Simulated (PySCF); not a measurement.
One of the candidates below gave these computed data.

All candidates are C6H7P.

| technique | computed result |
| --- | --- |
| Triplet | lowest triplet excitation (Tamm–Dancoff): 4.51 eV [TDA PBE0/def2-SVPD] |
| Polarisability | 97.1 au [PBE0/def2-SVPD] |
| Rotational structure | rotational constants A, B, C: 3.342, 1.254, 1.021 GHz [GFN2-xTB] |
| 1H NMR | chemical shifts (computed TMS as zero) by class: 2.35 (1 H), 2.14 (3 H), 1.56 (3 H) ppm [GIAO PBE0/pcSseg-1] |
| Dipole | 1.75 D [PBE0/def2-SVPD] |
| NMR, other nuclei | isotropic shieldings of nuclei other than C and H, by class: 426 (1 P) ppm [GIAO PBE0/pcSseg-1] |
| UV, first state | lowest singlet excitation: 5.09 eV (244 nm, f = 0.021) [TDDFT PBE0/def2-SVPD] |
| UV, strongest line | among the 8 lowest singlet transitions: S4 at 6.04 eV (205 nm, f = 0.046) [TDDFT PBE0/def2-SVPD] |
| 13C NMR | chemical shifts (computed TMS as zero) by class: 109.4 (1 C), 98.9 (1 C), 88.4 (1 C), 81.9 (1 C), 20.0 (1 C), 6.2 (1 C) ppm [GIAO PBE0/pcSseg-1] |

Gas-phase values; electronic properties from PySCF, density fitting. Levels stand in brackets. Isolated species at its GFN2-xTB geometry, gas phase. GFN2-xTB frequencies show an imaginary mode (24i cm⁻¹), so this geometry is no minimum at that level. NMR classes are plain means over equivalent atoms (diastereotopic ones count apart unless rotation or inversion swaps them), as if these changed places fast.

Question: Which candidate is it?
A. `Cc1ccpcc1`
B. `C#CC/P=C/C=C`
C. `Cc1cccpc1`
D. `C#CP(C)C#CC`
E. `P#CC1=CCCC1`

Answer: D. It is `C#CP(C)C#CC`. Numbering: `[CH:1]#[C:2][P:3]([CH3:4])[C:5]#[C:6][CH3:7]`. 6 carbons fall into 6 classes; from least to most shielded: alkyne carbon [C6] (109.4 ppm), terminal alkyne carbon [C1] (98.9 ppm), alkyne carbon [C2] (88.4 ppm), alkyne carbon [C5] (81.9 ppm), sp3 carbon bound to phosphorus [C4] (20.0 ppm), propargylic carbon [C7] (6.2 ppm). Hydrogen classes from least to most shielded: 1 H on a terminal alkyne carbon, C1 (2.35 ppm), 3 H on a propargylic carbon, C7 (2.14 ppm), 3 H on an sp3 carbon bound to phosphorus, C4 (1.56 ppm, a mean of values up to 0.9 ppm apart in this geometry). The other shieldings belong to: 426 ppm, phosphine phosphorus [P3]. The optimised geometry has point group C1 and is an asymmetric top.

The others, at the same levels:
- `C#CC/P=C/C=C` fails: its computed 13C shifts are 206.8 (1 C), 146.7 (1 C), 127.7 (1 C), 87.2 (1 C), 76.3 (1 C), 20.7 (1 C) ppm, 1H shifts are 10.23 (1 H), 7.30 (1 H), 5.66 (1 H), 5.62 (1 H), 2.93 (2 H), 1.60 (1 H) ppm and rotational constant A is 3.546 GHz (against 3.342 GHz).
- `P#CC1=CCCC1` fails: its computed 13C shifts are 171.4 (1 C), 157.7 (1 C), 138.1 (1 C), 42.2 (1 C), 38.7 (1 C), 27.1 (1 C) ppm, 1H shifts are 6.75 (1 H), 2.70 (2 H), 2.68 (2 H), 1.98 (2 H) ppm and rotational constant A is 7.296 GHz (against 3.342 GHz).
- `Cc1ccpcc1` fails: it has 4 carbon classes against 6; its computed 13C shifts are 165.8 (2 C), 144.1 (1 C), 139.8 (2 C), 26.6 (1 C) ppm, 1H shifts are 9.20 (2 H), 8.08 (2 H), 2.65 (3 H) ppm and lowest singlet excitation is 4.82 eV (257 nm, f = 0.009) (against 5.09 eV).
- `Cc1cccpc1` fails: its computed 13C shifts are 164.1 (1 C), 162.5 (1 C), 148.1 (1 C), 138.7 (1 C), 135.1 (1 C), 28.6 (1 C) ppm, 1H shifts are 9.05 (1 H), 9.00 (1 H), 8.15 (1 H), 7.62 (1 H), 2.67 (3 H) ppm and lowest singlet excitation is 4.83 eV (257 nm, f = 0.003) (against 5.09 eV).

Each candidate is one conformer, not necessarily the lowest. Dipoles, sizes and rotational constants follow the conformer. The torsions of the flexible species, by atom-mapped SMILES:
- `[CH:1]#[C:2][CH2:3]/[P:4]=[CH:5]/[CH:6]=[CH2:7]`: C2–C3–P4–C5 -46°, P4–C5–C6–C7 -179°

The conformers of `P#CC1=CCCC1` aren't listed.

Time and hardware: 10 timed runs behind this (inputs of 14 atoms) needed 13 s to 1.7 min of wall time each (median 31 s), on one thread of various Arm Neoverse and Intel Xeon processors (where recorded). Of these: PBE0/pcSseg-1 NMR shielding (5 runs), 13 to 32 s each; TDDFT PBE0/def2-SVPD (3 runs), 30 to 68 s each. This isn't a like-for-like benchmark. Some hosts were shared with other jobs.
